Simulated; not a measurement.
The aim was a calculation of C$_{3}$H$_{6}$O$_{3}$ (dimethyl carbonate), charge +1, doublet, geometry from GFN2-xTB (a state made from the parent by changing its charge; the spin is typed, not shown lowest) with CCSD/STO-3G on an unrestricted Hartree–Fock reference, run with an electronic-structure code.

Input for the program:
Input:
```yaml
crystal:
  periodic: [false, false, false]
  atoms:
    - {symbol: C, position_ang: [2.33990285, 0.02941708, 0.04714786]}
    - {symbol: O, position_ang: [1.11216933, -0.60569714, 0.10534414]}
    - {symbol: C, position_ang: [-0.00671483, 0.13926615, -0.00330296]}
    - {symbol: O, position_ang: [-0.06143046, 1.31624464, -0.13731416]}
    - {symbol: O, position_ang: [-1.05132865, -0.71099533, 0.06388082]}
    - {symbol: C, position_ang: [-2.33179129, -0.19795586, -0.04238490]}
    - {symbol: H, position_ang: [2.26312278, 1.10441969, 0.25431416]}
    - {symbol: H, position_ang: [3.01653692, -0.51791034, 0.72250398]}
    - {symbol: H, position_ang: [2.79796641, -0.10367022, -0.95399900]}
    - {symbol: H, position_ang: [-2.97741663, -0.80963811, 0.60763019]}
    - {symbol: H, position_ang: [-2.73616648, -0.37301836, -1.06006036]}
    - {symbol: H, position_ang: [-2.36770519, 0.87903572, 0.16556459]}
basis:
  gaussian:
    orbitals: STO-3G
total_charge: 1
correlation: {method: ccsd}
```

Output, abridged:

```
Functional definition: HF
521 factors; integrals over basis functions are off by at most 3.0e-5 eV
mean field evaluation 1: about -9161.0174 eV, gradient 4.0e1 eV
mean field evaluation 2: about -9161.3385 eV, gradient 4.0e1 eV
mean field evaluation 4: about -9165.4721 eV, gradient 2.5e1 eV
mean field evaluation 8: about -9167.5180 eV, gradient 2.0e-1 eV
mean field evaluation 16: about -9167.5106 eV, gradient 1.1e-2 eV
mean field evaluation 32: about -9167.1590 eV, gradient 2.1e-1 eV
mean field evaluation 64: about -9167.1498 eV, gradient 7.9e-1 eV
mean field evaluation 96: about -9168.4057 eV, gradient 3.2e-2 eV
mean field evaluation 128: about -9157.6284 eV, gradient 1.1e1 eV
mean field evaluation 160: about -9169.0980 eV, gradient 4.9e0 eV
mean field evaluation 192: about -9166.3072 eV, gradient 5.1e0 eV
mean field evaluation 224: about -9168.3989 eV, gradient 3.2e-4 eV
mean field evaluation 256: about -9167.5106 eV, gradient 2.1e-2 eV
mean field evaluation 288: about -9168.3989 eV, gradient 1.8e-4 eV
mean field -9169.23907713 eV, -336.9633209509 hartree, gradient 1.7e-6 eV, S^2 0.750000; 11 other end points of the search recorded, 0 dependent functions left out
mean field evaluation 320: about -9168.9754 eV, gradient 1.6e0 eV
mean field evaluation 352: about -9168.4959 eV, gradient 4.7e0 eV
mean field evaluation 384: about -9163.6568 eV, gradient 1.8e1 eV
determinant -9169.23907713 eV, -336.9633209509 hartree, with singles and doubles -9178.63758075 eV, -337.3087095886 hartree
determinant -9168.56000213 eV, -336.9383654051 hartree, with singles and doubles -9178.45912310 eV, -337.3021513911 hartree
determinant -9168.39886661 eV, -336.9324437841 hartree, with singles and doubles -9178.44725378 eV, -337.3017152014 hartree
determinant -9167.51056207 eV, -336.8997991941 hartree, with singles and doubles -9178.33358261 eV, -337.2975378629 hartree
determinant -9165.87957645 eV, -336.8398615783 hartree, with singles and doubles -9176.55439508 eV, -337.2321539273 hartree
determinant -9169.23907713 eV, -336.9633209509 hartree, with singles and doubles -9178.65891477 eV, -337.3094935993 hartree
determinant -9168.56000213 eV, -336.9383654051 hartree, with singles and doubles -9178.53846170 eV, -337.3050670307 hartree
determinant -9168.39886661 eV, -336.9324437841 hartree, with singles and doubles -9178.45752299 eV, -337.3020925878 hartree
determinant -9167.51056207 eV, -336.8997991941 hartree, with singles and doubles -9178.26355001 eV, -337.2949642122 hartree
6 core orbitals not correlated
reference -9169.23907713 eV, -336.9633209509 hartree; 18, 17 occupied and 12, 13 virtual orbitals, 521 factors
second order -7.52937563 eV of doubles, -0.03502309 eV of singles
cycle   1  -9.41983600 eV  change    1.6e-6 eV  update   3.1e-6
Total energy: -9178.65891312 eV, -337.3094935388 hartree
```

Why isn't this the intended calculation, and what should change?

The magnetization block was left out for an open shell. The run ends without an error, but with the result of another method (restricted open-shell): -337.30949 Eh against -337.30962 Eh for the correct input (0.080 kcal/mol). Signs: <S^2> 0.75 in place of 0.77. Mend: spin_polarized with the unpaired electrons.
```diff
 total_charge: 1
+magnetization: {spin_polarized: true, initial_magnetization: 1}
 correlation: {method: ccsd}
```
